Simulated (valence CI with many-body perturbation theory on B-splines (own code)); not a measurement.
Values are calculated unless marked as measured or tabulated.
Sensitivity of CI+MBPT for Lr71+

Method: valence CI with perturbative core correlation (CI+MBPT): four valence electrons over a frozen Dirac-Fock core [Ar] 3d10, radial functions for each j: 6 s, 6 p, 5 d, 3 f, 1 g, with the one-electron correlation potential Σ1, the two-electron term Σ2, the three-electron term Σ3, Breit, model QED; selected CI, second order for the rest, scaled by the run's own slope (own B-spline code, finite nucleus).

No measured spectrum was set against this ion. As an estimate, large intervals hold to a few tenths of a per cent, small ones and those within an open d or f shell to about a per cent.

The reference run has the lowest level (4s^2 4p1/2^2) J=0 and an ionisation energy of 5925.73 eV. Its largest variational space holds 9999 state functions.

Levels are named by their leading jj configuration (3d3/2^4 stands for four electrons in 3d with j = 3/2), which in mixed levels can hold well under half, so a name can repeat and another be missing.

| Level | Reference (cm⁻¹) | Shift (cm⁻¹) |
| --- | --- | --- |
| (4s^2 4p1/2 4p3/2) J=1 | 4661270 | -794 |
| (4s^2 4p1/2 4p3/2) J=2 | 4713510 | -381 |
| (4s 4p1/2^2 4p3/2) J=2 | 6132080 | -970 |
| (4s 4p1/2^2 4p3/2) J=1 | 6312530 | -376 |
| (4s^2 4p1/2 4d3/2) J=2 | 6754150 | -331 |
| (4s^2 4p1/2 4d3/2) J=1 | 7008120 | +959 |
| (4s^2 4p1/2 4d5/2) J=2 | 7791660 | -97 |
| (4s^2 4p1/2 4d5/2) J=3 | 7808210 | +411 |
| (4s 4p1/2^2 4d3/2) J=1 | 8241340 | -470 |
| (4s 4p1/2^2 4d3/2) J=2 | 8295450 | -61 |
| (4s 4p1/2^2 4d5/2) J=3 | 9244560 | -405 |
| (4s 4p1/2^2 4d5/2) J=2 | 9349100 | +540 |

The ionisation energy moves by -0.41 eV.

Task: Which of these changes was made?
A. Breit term on → off; QED terms on → off
B. Breit term on → off; core polarisation of operators on → off
C. correlating orbitals by l 3 3 3 2 1 → 0 0 0 0 0
D. size limit of the variational space 10000 → 3000; second order for the rest on → off

Result: C. correlating orbitals by l 3 3 3 2 1 → 0 0 0 0 0.

Time and hardware: 5 timed runs behind this needed 12 to 20 s of wall time each (median 18 s), on one thread of Intel Xeon 6975P-C (Granite Rapids). The hosts were shared, so the times are rough.
